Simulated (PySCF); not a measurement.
Several orderings of computed values.

Each SMILES stands for a single optimised conformer of the isolated species, non-relativistic unless stated; the electronic structure was computed with PySCF and density fitting.

The conformers computed, where there is a choice (atom-mapped SMILES and torsion angles):
- `[CH2:1]=[C:2]([CH:3]([F:4])[F:5])[C:6]([CH3:7])([CH3:8])[CH3:9]`: C1–C2–C3–F4 31°, C1–C2–C6–C7 -112°
- `[Cl:1][CH2:2][C@@H:3]1[CH2:4][O:5]1`: Cl1–C2–C3–C4 -86°
- `[CH2:1][C:2]#[C:3][CH2:4][C:5]([CH3:6])=[C:7]=[CH2:8]`: C3–C4–C5–C6 67°
- `[CH3:1][O:2]/[CH:3]=[CH:4]\[Cl:5]`: C1–O2–C3–C4 0°
- `[CH3:1][CH2:2]/[C:3](=[CH:4]/[CH2:5][F:6])[CH2:7][CH2:8][F:9]`: C1–C2–C3–C4 97°, C3–C4–C5–F6 152°, C2–C3–C7–C8 -94°, C3–C7–C8–F9 -69°
- `[F:1][C:2]([F:3])([F:4])[c:5]1[cH:6][cH:7][o:8][c:9]1[SiH3:10]`: F1–C2–C5–C6 124°

The conformers of `F[C@@H]1CCCC[C@@H](F)C1` and `C=CCCN(C)[SiH2]S` aren't listed.

Question: Rank by smallest rotational constant, highest first (GFN2-xTB).
A. `CC1(C)C(C)(C)C1(F)F`
B. `[CH2]C#CCC(C)=C=C` [radical]
C. `C=C(C(F)F)C(C)(C)C`
D. `ClC[C@@H]1CO1`
E. `CO/C=C\Cl`

Answer: E (2.068 GHz), D (1.931 GHz), A (1.536 GHz), C (1.040 GHz), B (0.918 GHz).

Question: Rank by HOMO–LUMO gap, lowest first (PBE0/pcSseg-1 at GFN2-xTB geometries).
A. `CC/C(=C/CF)CCF`
B. `C=CCCN(C)[SiH2]S`
C. `CO/C=C\Cl`
D. `ClC[C@@H]1CO1`
E. `C=C(C(F)F)C(C)(C)C`
F. `CC1(C)C(C)(C)C1(F)F`
G. `F[C@@H]1CCCC[C@@H](F)C1`

Answer: B (6.50 eV), C (7.21 eV), A (7.32 eV), E (7.58 eV), F (8.71 eV), D (8.83 eV), G (10.10 eV).

Give the two extremes of that set in kcal/mol.

`C=CCCN(C)[SiH2]S`: 150 kcal/mol; `F[C@@H]1CCCC[C@@H](F)C1`: 233 kcal/mol.

Question: Rank by dipole moment, lowest first (PBE0/pcSseg-1 at GFN2-xTB geometries).
A. `CO/C=C\Cl`
B. `CC/C(=C/CF)CCF`
C. `CC1(C)C(C)(C)C1(F)F`
D. `C1O[C@@H]1CCl`

Answer: D (0.42 D), A (0.71 D), C (2.38 D), B (3.48 D).

Question: Rank by HOMO energy, highest first (PBE0/pcSseg-1 at GFN2-xTB geometries).
A. `FC(F)(F)c1ccoc1[SiH3]`
B. `C1[C@H](O1)CCl`
C. `CC1(C)C(C)(C)C1(F)F`
D. `CO/C=C\Cl`

Answer: D (-6.63 eV), A (-7.27 eV), C (-7.52 eV), B (-8.15 eV).

By how much do the two ends of that ranking differ?

By 1.52 eV, between `CO/C=C\Cl` and `ClC[C@@H]1CO1`.

Run times: 9 timed runs behind this (inputs of 10 to 21 atoms) needed 6 s to 2.8 min of wall time each (median 62 s), on one thread of various AMD EPYC, Arm Neoverse and Intel Xeon processors (where recorded). Some hosts were shared with other jobs.
